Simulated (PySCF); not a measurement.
Q: What does the PBE0-D3(BJ)/def2-SVP structure of In(NCMe)H3, `[H][In]([H])([H])<-[N]#CC` look like in three dimensions?

A: 
```xyz
10
C2H6InN angstrom
In     0.0115   -0.0053   -2.6763
N      0.0251   -0.0018   -0.2438
C      0.0196   -0.0060    0.9089
C      0.0119   -0.0110    2.3570
H     -1.0227   -0.0665    2.7243
H      0.4787    0.9089    2.7366
H      0.5727   -0.8793    2.7310
H      1.7424    0.0006   -2.8536
H     -0.8614    1.4908   -2.8447
H     -0.8531   -1.5071   -2.8349
```

Any rigid rotation of these coordinates is as good. Atoms count from 1 in this order. The 4 heavy atoms lie on one line within 0.05 Å. In1 (indium bonded to N and 3 H) has angles from 95.5° to 119.2°.

Bonds between heavy atoms (Å): In1–N2 2.433, N2–C3 1.153, C3–C4 1.448.

Theory: PBE0-D3(BJ)/def2-SVP geometry optimisation, gas phase, def2 core potentials past Kr (PySCF 2.14.0).

Whether it is a minimum is left open (no frequencies).

The PBE0-D3(BJ)/def2-SVP geometry optimisation behind this (10 atoms in its input) needed 20 s of wall time on one thread of AMD EPYC 7R13, with a peak memory of 0.39 GiB. The host was shared with other jobs, which can slow a run.
